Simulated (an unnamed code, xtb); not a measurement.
C3H4Na−: which of two structures lies lower

Structure a: a singlet given by its coordinates. Structure b: a singlet given by its coordinates. Both are isolated ions in the gas phase, relaxed with B3LYP-D3(BJ)/def2-SVPD.

a (Å):

```xyz
8

C     1.1046   -0.1056    0.4972
C     1.4972   -0.9409   -0.3602
C     0.6862    0.8105    1.4394
Na   -1.4244   -0.0426    0.1719
H     1.0725   -1.5792   -1.1275
H     0.6443    0.5149    2.4934
H     0.8377    1.8793    1.2528
H    -3.3079   -0.3547   -0.4655
```

Close contacts (Å): C1–C2 1.26, C1–C3 1.38, C1–Na4 2.55, C3–Na4 2.61, C2–H5 1.08, C3–H6 1.10, C3–H7 1.10, Na4–H8 2.01.

b (Å):

```yaml
atoms:
  - { symbol: C, position_ang: [0.2417, -2.4701, -0.3863] }
  - { symbol: C, position_ang: [1.1688, -1.6665, 0.1757] }
  - { symbol: C, position_ang: [1.8891, -0.7961, 0.7938] }
  - { symbol: Na, position_ang: [-0.2588, 0.1079, 1.5362] }
  - { symbol: H, position_ang: [-1.8173, 1.1223, 2.3398] }
  - { symbol: H, position_ang: [-0.1003, -3.3827, 0.1116] }
  - { symbol: H, position_ang: [-0.1518, -2.2745, -1.3885] }
  - { symbol: H, position_ang: [2.9839, -0.7943, 0.7586] }
```

Close contacts (Å): C1–C2 1.35, C2–C3 1.29, C2–Na4 2.65, C3–Na4 2.45, C1–H6 1.09, C1–H7 1.09, C3–H8 1.10, Na4–H5 2.03.

Task: Estimate which is lower in electronic energy at CCSD(T)/def2-SVPD + ΔMP2/def2-TZVPPD, and by roughly how much.

Result: The CCSD(T)/def2-SVPD + ΔMP2/def2-TZVPPD calculation puts structure b lower, by 0.247 eV.

How the difference moves with the method:

```
                               level                geometry  E(b) − E(a) (eV)  departure from the last row (eV)  job, with rough time for the two
                            GFN2-xTB                GFN2-xTB              −0.137                            +0.110                      optimisation
                           HF/STO-3G                GFN2-xTB              −0.286                            −0.039               single point, 0.2 s
                 r2SCAN-D4/def2-SVPD                GFN2-xTB              −0.361                            −0.114               single point, 3.9 s
              B3LYP-D3(BJ)/def2-SVPD  B3LYP-D3(BJ)/def2-SVPD              −0.260                            −0.013                optimisation, 51 s
                        HF/def2-SVPD  B3LYP-D3(BJ)/def2-SVPD              −0.334                            −0.087           part of the CCSD(T) run
                       MP2/def2-SVPD  B3LYP-D3(BJ)/def2-SVPD              −0.196                            +0.051           part of the CCSD(T) run
                   CCSD(T)/def2-SVPD  B3LYP-D3(BJ)/def2-SVPD              −0.263                            −0.016                      single point
CCSD(T)/def2-SVPD + ΔMP2/def2-TZVPPD  B3LYP-D3(BJ)/def2-SVPD              −0.247                                                  single point, 28 s
```

None of the levels shown reverses the order. The largest departure from CCSD(T)/def2-SVPD + ΔMP2/def2-TZVPPD is that of r2SCAN-D4/def2-SVPD, 0.114 eV. The last row adds to CCSD(T) the change of the MP2 difference between the two basis sets, here +0.016 eV.

With harmonic frequencies from B3LYP-D3(BJ)/def2-SVPD (ideal gas, rigid rotor, one conformer each, 600 K, 1 atm): the zero-point term adds +0.023 eV; ΔH is −0.242 and ΔG −0.212 eV.

The correlated steps freeze 4 core orbitals; the last core shell of Na is correlated, in a basis made for valence electrons. Programs: unnamed code, xtb 6.7.1; the last row on 2 threads of Arm Neoverse V1 on a shared host.
